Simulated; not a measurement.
Values are calculated unless marked as measured or tabulated.
The tin ion Sn2+, 48 electrons, occupied as [Kr] 4d10 5s2. Code: a radial shooting solver on a logarithmic mesh with Libxc functionals. Model: scalar-relativistic Kohn-Sham, PBEsol, spin-unpolarised, spherical densities, point nucleus.

Normalised radial functions P(r) = r R(r), r in bohr:

r              4d
0.00317    0.0001
0.003661   0.0001
0.004228   0.0001
0.004883   0.0002
0.005639   0.0003
0.006512   0.0004
0.007521   0.0006
0.008686   0.0009
0.01003    0.0013
0.01158    0.0020
0.01338    0.0029
0.01545    0.0043
0.01784    0.0064
0.02061    0.0093
0.0238     0.0135
0.02749    0.0195
0.03174    0.0279
0.03666    0.0396
0.04234    0.0555
0.04889    0.0769
0.05647    0.1050
0.06521    0.1409
0.07531    0.1857
0.08698    0.2395
0.09965    0.2976
0.1151     0.3642
0.1329     0.4312
0.1535     0.4909
0.1773     0.5330
0.2047     0.5454
0.2364     0.5156
0.2731     0.4335
0.3153     0.2941
0.3642     0.1002
0.4206    -0.1353
0.4857    -0.3904
0.561     -0.6359
0.6479    -0.8411
0.7482    -0.9793
0.8641    -1.0358
0.9979    -1.0112
1.152     -0.9194
1.331     -0.7825
1.537     -0.6246
1.775     -0.4672
2.05      -0.3261
2.368     -0.2108
2.734     -0.1248
3.158     -0.0667
3.647     -0.0318
4.212     -0.0133
4.864     -0.0048
5.618     -0.0014
6.488     -0.0003
7.493     -0.0001
8.653     0.0000

4d: eigenvalue -43.204 eV, 1 radial node at r = 0.388 bohr, <r> = 1.09 bohr, 90 % of the charge inside 1.70 bohr.

Run time: the run behind this needed 0.17 s on one thread (processor not recorded).
